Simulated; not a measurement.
Species: Es IV. Configuration: [Rn] 5f9 6d1 (not the ground configuration).

All-electron calculation, Dirac Kohn-Sham, exchange-only B88, spin-unpolarised, spherical densities, finite nucleus; open shells fill j = l - 1/2 first; Fermi nuclear charge, rms radius 5.85 fm (estimated from 0.836 A^(1/3) + 0.57 fm). Program: a radial shooting solver on a logarithmic mesh with Libxc functionals.

Energy parts (eV):
total: -924200.64
kinetic: 1181374.60
electron-nucleus: -2428554.23
Hartree: 337801.99
exchange: -14823.00

Orbitals (lengths in bohr, moments of r in powers of bohr; <r^-3> diverges for s and p1/2):
| orbital | occ. | eigenvalue (eV) | <r^-3> | <r^4> |
|---|---|---|---|---|
| 1s1/2 | 2 | -138631.3 | - | 1.315e-07 |
| 2s1/2 | 2 | -26668.94 | - | 0.00001713 |
| 2p1/2 | 2 | -25823.03 | - | 9.520e-06 |
| 2p3/2 | 4 | -20272.93 | 46290 | 0.00002059 |
| 3s1/2 | 2 | -6911.053 | - | 0.0006080 |
| 3p1/2 | 2 | -6515.468 | - | 0.0005067 |
| 3p3/2 | 4 | -5212.307 | 11860 | 0.0008866 |
| 3d3/2 | 4 | -4586.963 | 2127 | 0.0005501 |
| 3d5/2 | 6 | -4334.608 | 1562 | 0.0006421 |
| 4s1/2 | 2 | -1857.640 | - | 0.01190 |
| 4p1/2 | 2 | -1673.485 | - | 0.01185 |
| 4p3/2 | 4 | -1321.313 | 3260 | 0.01948 |
| 4d3/2 | 4 | -1029.530 | 557.7 | 0.01956 |
| 4d5/2 | 6 | -966.6540 | 397.4 | 0.02231 |
| 4f5/2 | 6 | -582.1927 | 102.5 | 0.02105 |
| 4f7/2 | 8 | -564.8403 | 94.97 | 0.02240 |
| 5s1/2 | 2 | -450.7545 | - | 0.1954 |
| 5p1/2 | 2 | -374.9479 | - | 0.2258 |
| 5p3/2 | 4 | -284.2912 | 835.0 | 0.3748 |
| 5d3/2 | 4 | -172.8988 | 122.5 | 0.5772 |
| 5d5/2 | 6 | -159.3734 | 85.69 | 0.6686 |
| 6s1/2 | 2 | -88.6658 | - | 4.419 |
| 6p1/2 | 2 | -65.4392 | - | 6.770 |
| 6p3/2 | 4 | -50.1153 | 133.3 | 12.81 |
| 5f5/2 | 6 | -37.5501 | 12.35 | 3.461 |
| 5f7/2 | 3 | -35.5595 | 11.13 | 3.914 |
| 6d3/2 | 1 | -24.6599 | 10.95 | 51.21 |
| 7s1/2 | 0 | -24.4359 | - | 131.5 |
| 6d5/2 | 0 | -23.4798 | 7.418 | 60.66 |
| 7p1/2 | 0 | -19.1174 | - | 235.9 |
| 7p3/2 | 0 | -16.6899 | 22.72 | 382.3 |

The highest occupied level is 6d3/2 at -24.660 eV. The electron density at the nucleus is 1.121e+07 e/bohr^3. Summed over all electrons, <r^2> = 51.55 bohr^2, which gives a Langevin (diamagnetic) susceptibility term of -40.8 x 10^-6 cm^3/mol.

Run time: the run behind this took 0.3 s of wall time on one thread (processor not recorded).
